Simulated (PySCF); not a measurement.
# Electric field gradients and quadrupole coupling constants

C5H10F3PS.
Structure used (GFN2-xTB), in Å, numbered top down from 1:
```xyz
20
C5H10F3PS angstrom
C     -1.719   -0.938    0.791
C     -0.817    0.245    0.460
C     -1.569    1.323   -0.312
P      0.565   -0.400   -0.613
C      1.623   -1.454    0.452
S      0.113   -1.093   -2.354
C      1.716    1.120   -0.693
F      2.934    0.734   -1.090
F      1.294    2.053   -1.544
F      1.869    1.715    0.502
H     -2.061   -1.410   -0.130
H     -1.195   -1.680    1.390
H     -2.590   -0.601    1.349
H     -0.379    0.660    1.374
H     -1.878    0.939   -1.285
H     -0.951    2.205   -0.471
H     -2.458    1.625    0.237
H      1.110   -2.404    0.603
H      1.830   -0.981    1.411
H      2.555   -1.647   -0.081
```

Field gradients from the PBE0/pcSseg-1 density (PySCF, non-relativistic), principal values in atomic units, ordered |Vxx| ≤ |Vyy| ≤ |Vzz|:

```csv
atom,Vxx,Vyy,Vzz
S6,-0.9922,-1.2908,2.2830
```

Task: Find the asymmetry η = (Vxx − Vyy)/Vzz and the couplings χ = eQV/h (234.96 MHz × Q in barn × V in au), with Q(33S) = −0.0678 b.

Result: 
```json
{"atom": "S6", "environment": "sulfur bonded to P", "nucleus": "33S", "η": "0.13", "χzz (MHz)": "-36.37", "χxx (MHz)": "15.81", "χyy (MHz)": "20.56"}
```

The tensor is traceless: Vxx + Vyy + Vzz = 0.

Task: What is Vzz at S6 in SI units (1 au = 9.71736 × 10²¹ V/m²)?

Result: 2.2830 au = 22.184 × 10²¹ V/m².

Task: What couplings would deuterons (Q(2H) = 0.00286 b) have in place of the hydrogens, at this geometry?

Result: 
```tsv
atom	bonded to	bond length (Å)	Vzz (au)	η	χzz (kHz)
H11	C1	1.090	0.3022	0.03	203
H12	C1	1.089	0.3122	0.04	210
H13	C1	1.088	0.3142	0.03	211
H14	C2	1.096	0.2942	0.01	198
H15	C3	1.090	0.3016	0.03	203
H16	C3	1.088	0.3086	0.05	207
H17	C3	1.088	0.3145	0.03	211
H18	C5	1.089	0.3111	0.02	209
H19	C5	1.089	0.3112	0.02	209
H20	C5	1.091	0.3045	0.02	205
```

One conformer (not necessarily the lowest) at the GFN2-xTB geometry, without solvent, vibrations or thermal averaging. GFN2-xTB bond lengths can be off by several hundredths of an ångström, more for odd bonds, and the gradients follow them. With a basis this small, the couplings can be 20 % off.

Cost: the PBE0/pcSseg-1 NMR shielding run behind this (20 atoms in its input) took 78 s of wall time on one thread (processor not recorded).
